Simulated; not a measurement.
The numbers below are computed, except where a source is named.
Fractional charge and spin in the 6p shell of fermium: the spin-up occupation runs from 2 to 3 and the spin-down occupation from 2 to 3; the fullest corner is Fm+, [Hg] 5f(up 6, down 6) 7s(up 0.5, down 0.5) 6p(up 3, down 3). Level of theory: scalar-relativistic Kohn-Sham, r2SCAN, spin-polarised, spherical densities, finite nucleus; meta-GGA in the generalised Kohn-Sham scheme; Fermi nuclear charge, rms radius of each element as measured or else 0.836 A^(1/3) + 0.57 fm (a radial shooting solver on a logarithmic mesh with Libxc functionals). Energy (eV) minus the two flat planes that join the four corners (they meet along the diagonal where the two added fractions sum to one electron); zero is where a piecewise linear energy would lie.

down \ up       2     2.5       3
2           0.000  -1.481   0.000
2.5        -1.481   0.306  -1.376
3           0.000  -1.376   0.000

Corners above the fullest one (they belong to Fm2+ and the next ion): (up 3, down 2) 38.029 eV, (up 2, down 3) 38.029 eV, (up 2, down 2) 88.725 eV. With half an added electron in each spin the energy lies 0.306 eV from the planes, and with half an added electron in spin up alone -1.481 eV. The planes are only a guide here: the flat-plane condition holds for ground states with one frontier orbital, while this shell lies below other occupied shells, so the corners above the fullest one are inner-hole states and not the ground states of those ions.

Timing: 6 timed runs behind this took 0.42 to 5.4 s of wall time each (median 0.43 s), on one thread (processor not recorded).
